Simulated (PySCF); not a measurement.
Cost against size for one kind of job: PySCF 2.14.0, density-fitted response routines, GIAO PBE0/pcSseg-1 NMR shielding, non-relativistic, gas phase; work: shieldings, ring-centre shieldings, charges and field gradients. Hardware: one thread of an Arm Neoverse V1 (shared host). Times come from a shared host and carry two figures at best.

```tsv
species (SMILES)	atoms	electrons	basis functions	SCF cycles	wall time
C[Si@@H]1C[C@H]1F	12	48	127	12	9.3 s
C=CB[C@@H]1C[C@@H](F)[Se]1	16	86	200	12	64 s
C=C[C@@H]1C[C@H](B(F)F)C1=O	17	74	205	14	39 s
CN(C)p1cccc1F	18	76	205	14	?
C=C[Si@H]1CC[P@H](=O)CC1	22	86	232	14	?
Cp1c(F)cc2ccccc21	19	86	234	14	?
C[O+](C)[Al@H-]([CH3])[CH]1CCC1	26	80	245	14	95 s
```

Q: Estimate the withheld figures.

A: `CN(C)p1cccc1F`: 35 s; `C=C[Si@H]1CC[P@H](=O)CC1`: 55 s; `Cp1c(F)cc2ccccc21`: 52 s.

Q: With all rows, how does the wall time grow with the number of basis functions N?

A: A straight line through log(time) against log(N) has slope 3.1 between N = 127 and 245, and the rows scatter about it by a factor of about 1.3 (standard error of the fit). This is a fit to these rows, whose iteration counts differ, not the method's formal scaling.

Q: Which species took longest, and how many times the shortest run?

A: `C[O+](C)[Al@H-]([CH3])[CH]1CCC1`, at 95 s: about 10 times the shortest (9.3 s).
